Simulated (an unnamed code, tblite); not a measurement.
Cost and result up the ladder for ReO3(CH3) (CH3O3Re) (8 atoms). The state is a singlet with charge 0. Geometry: PBE0-D4/def2-SVP.

```xyz
8

Re    0.739   -0.093   -0.661
O     0.831   -1.748   -1.027
O     0.291    0.851   -1.998
O     2.133    0.486    0.115
C    -0.798    0.100    0.713
H    -1.733   -0.266    0.263
H    -0.906    1.161    0.986
H    -0.558   -0.493    1.609
```

The unnamed code on 4 threads of Arm Neoverse V1 on a shared host; xTB runs through tblite. Times are rough, summed over both states, and most runs start from the orbitals of an earlier one. PBE0-D4/def2-TZVP serves as the yardstick here, not as an exact answer. The other state is a triplet.

In the def2 sets Re takes a core potential; there is no spin–orbit coupling. The xTB rows come from tblite. HOMO above LUMO, or a gap near zero within one spin, warns that the state may not be the lowest or that an electron is smeared out.

xTB has no spin-polarisation term.

```
                          level  functions  wall time
                       GFN2-xTB         28          –
                       GFN1-xTB         31          –
               PBE-D4/def2-TZVP        182       12 s
PBE0-D4/def2-TZVP (with forces)        182       17 s
            r2SCAN-D4/def2-TZVP        182       26 s
```

Q: Estimate what each level gives for the vertical triplet (eV).

A: 
| level | vertical triplet (eV) | difference from PBE0-D4/def2-TZVP (eV) | remarks |
| --- | --- | --- | --- |
| GFN2-xTB | 3.10 | -1.04 | – |
| GFN1-xTB | 3.40 | -0.74 | – |
| PBE-D4/def2-TZVP | 4.32 | 0.18 | gap within one spin near zero (triplet) |
| PBE0-D4/def2-TZVP (with forces) | 4.14 | 0.00 | – |
| r2SCAN-D4/def2-TZVP | 4.27 | 0.13 | – |
